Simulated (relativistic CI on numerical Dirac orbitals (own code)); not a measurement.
Forbidden transitions in No⁴⁴⁺

Calculated at this level of theory: Dirac-Coulomb-Breit CI, KLI orbitals optimised for each configuration, model QED, unscaled Slater integrals (own radial code, finite nucleus).

Configuration list (outside the closed core [Ar] 3d10): 4s²4p⁶4d¹⁰4f¹², 4s²4p⁶4d⁹4f¹³, 4s²4p⁶4d¹⁰4f¹¹5s, 4s²4p⁶4d⁸4f¹⁴, 4s²4p⁶4d¹⁰4f¹⁰5s², 4s²4p⁶4d¹⁰4f¹¹5p, 4s²4p⁵4d¹⁰4f¹³, 4s²4p⁶4d¹⁰4f¹⁰5s5p, 4s²4p⁶4d⁹4f¹²5s, 4s²4p⁴4d¹⁰4f¹⁴, 4s4p⁶4d¹⁰4f¹³, 4s²4p⁶4d⁸4f¹³5s, 4s²4p⁶4d¹⁰4f¹¹5f, 4s²4p⁶4d¹⁰4f¹¹6p, 4p⁶4d¹⁰4f¹⁴, 4s4p⁶4d⁹4f¹⁴. Levels of other configurations are missing.

```csv
λ vac (nm),Lower,Upper,Type,A (s⁻¹),E lower (10³ cm⁻¹),E upper (10³ cm⁻¹)
33.925,4s²4p⁶4d¹⁰4f¹¹5s ⁵I°8 [14],4s²4p⁶4d¹⁰4f¹¹5s ³L°9 [48],M1,4.02e+03,2609.6,2904.4
35.340,4s²4p⁶4d¹⁰4f¹¹5s ³I°7 [15],4s²4p⁶4d¹⁰4f¹¹5s ¹L°8 [53],M1,3.90e+03,2630.4,2913.4
38.632,4s²4p⁶4d¹⁰4f¹² ³H6 [1],4s²4p⁶4d¹⁰4f¹² ¹I6 [9],M1,3.17e+04,0.0,258.9
40.369,4s²4p⁶4d¹⁰4f¹² ³P1 [10],4s²4p⁶4d¹⁰4f¹² ¹S0 [13],M1,3.22e+05,279.1,526.8
42.410,4s²4p⁶4d¹⁰4f¹¹5s ⁵I°8 [14],4s²4p⁶4d¹⁰4f¹¹5s ³K°8 [35],M1,7.48e+04,2609.6,2845.4
43.086,4s²4p⁶4d¹⁰4f¹¹5s ³K°8 [35],4s²4p⁶4d¹⁰4f¹¹5s ¹L°8 [75],M1,6.69e+04,2845.4,3077.5
46.847,4s²4p⁶4d¹⁰4f¹² ³F3 [7],4s²4p⁶4d¹⁰4f¹² ¹D2 [12],M1,1.36e+05,195.3,408.7
46.897,4s²4p⁶4d¹⁰4f¹¹5s ⁵I°6 [58],4s²4p⁶4d¹⁰4f¹¹5s ³H°5 [89],M1,1.98e+05,2978.7,3191.9
47.852,4s²4p⁶4d¹⁰4f¹² ¹D2 [3],4s²4p⁶4d¹⁰4f¹² ³P1 [10],M1,5.40e+04,70.1,279.1
51.175,4s²4p⁶4d¹⁰4f¹¹5s ⁵I°7 [26],4s²4p⁶4d¹⁰4f¹¹5s ⁵I°6 [58],M1,2.39e+05,2783.3,2978.7
52.390,4s²4p⁶4d¹⁰4f¹¹5s ³H°6 [18],4s²4p⁶4d¹⁰4f¹¹5s ⁵G°5 [38],M1,9.41e+04,2672.3,2863.1
53.272,4s²4p⁶4d¹⁰4f¹² ³H5 [5],4s²4p⁶4d¹⁰4f¹² ³H4 [11],M1,1.48e+05,171.9,359.7
53.411,4s²4p⁶4d¹⁰4f¹¹5s ⁵I°6 [27],4s²4p⁶4d¹⁰4f¹¹5s ⁵I°5 [59],M1,2.24e+05,2791.7,2979.0
53.985,4s²4p⁶4d¹⁰4f¹¹5s ³I°7 [44],4s²4p⁶4d¹⁰4f¹¹5s ¹L°8 [75],M1,6.38e+03,2892.3,3077.5
55.306,4s²4p⁶4d¹⁰4f¹² ³F4 [2],4s²4p⁶4d¹⁰4f¹² ³F3 [7],M1,9.17e+04,14.5,195.3
56.894,4s²4p⁶4d¹⁰4f¹² ³F4 [2],4s²4p⁶4d¹⁰4f¹² ¹G4 [6],M1,5.45e+04,14.5,190.2
57.173,4s²4p⁶4d¹⁰4f¹² ¹D2 [3],4s²4p⁶4d¹⁰4f¹² ³P2 [8],M1,7.29e+04,70.1,245.0
57.579,4s²4p⁶4d¹⁰4f¹¹5s ⁵I°8 [14],4s²4p⁶4d¹⁰4f¹¹5s ⁵I°7 [26],M1,1.49e+05,2609.6,2783.3
57.764,4s²4p⁶4d¹⁰4f¹¹5s ³L°9 [48],4s²4p⁶4d¹⁰4f¹¹5s ¹L°8 [75],M1,5.23e+04,2904.4,3077.5
58.159,4s²4p⁶4d¹⁰4f¹² ³H6 [1],4s²4p⁶4d¹⁰4f¹² ³H5 [5],M1,1.26e+05,0.0,171.9
59.019,4s²4p⁶4d¹⁰4f¹² ¹G4 [6],4s²4p⁶4d¹⁰4f¹² ³H4 [11],M1,3.41e+04,190.2,359.7
59.292,4s²4p⁶4d¹⁰4f¹¹5s ³G°5 [16],4s²4p⁶4d¹⁰4f¹¹5s ⁵F°5 [28],M1,6.82e+04,2655.6,2824.3
61.092,4s²4p⁶4d¹⁰4f¹² ³P2 [8],4s²4p⁶4d¹⁰4f¹² ¹D2 [12],M1,5.68e+04,245.0,408.7
61.985,4s²4p⁶4d¹⁰4f¹¹5s ³I°7 [15],4s²4p⁶4d¹⁰4f¹¹5s ⁵I°6 [27],M1,1.40e+05,2630.4,2791.7
62.075,4s²4p⁶4d¹⁰4f¹¹5s ³H°6 [18],4s²4p⁶4d¹⁰4f¹¹5s ⁵G°6 [30],M1,3.20e+04,2672.3,2833.4
63.497,4s²4p⁶4d¹⁰4f¹² ³F4 [2],4s²4p⁶4d¹⁰4f¹² ³H5 [5],M1,3.95e+03,14.5,171.9
68.808,4s²4p⁶4d¹⁰4f¹¹5s ⁵G°6 [30],4s²4p⁶4d¹⁰4f¹¹5s ⁵I°6 [58],M1,1.97e+04,2833.4,2978.7
77.149,4s²4p⁶4d¹⁰4f¹² ³P1 [10],4s²4p⁶4d¹⁰4f¹² ¹D2 [12],M1,4.64e+03,279.1,408.7
79.913,4s²4p⁶4d¹⁰4f¹² ¹D2 [3],4s²4p⁶4d¹⁰4f¹² ³F3 [7],M1,1.02e+04,70.1,195.3
84.032,4s²4p⁶4d¹⁰4f¹² ³P0 [4],4s²4p⁶4d¹⁰4f¹² ³P1 [10],M1,1.82e+04,160.1,279.1
```

Terms are leading LS components. Brackets give the number of a level in order of energy, since labels repeat. The list gives strong lines, with weight on those to low levels, among the lowest 200 of 2843 levels, so that lines to higher ones, which can be the strongest, are missing. Levels whose partners in the same complex of configurations lie outside the list can be far off, and so can their lines. Rates are taken at the computed energies, electric ones in the length gauge.

At this charge energies of transitions that change n are usually good to better than 1 %, and those within a shell (Δn = 0) to a few per cent.

LS names give the leading component of a level, which can be under half, so a name can repeat, a term be missing and a line seem to break the LS rules.

Run time: the run behind this took 6.1 s of wall time on one thread (processor not recorded).
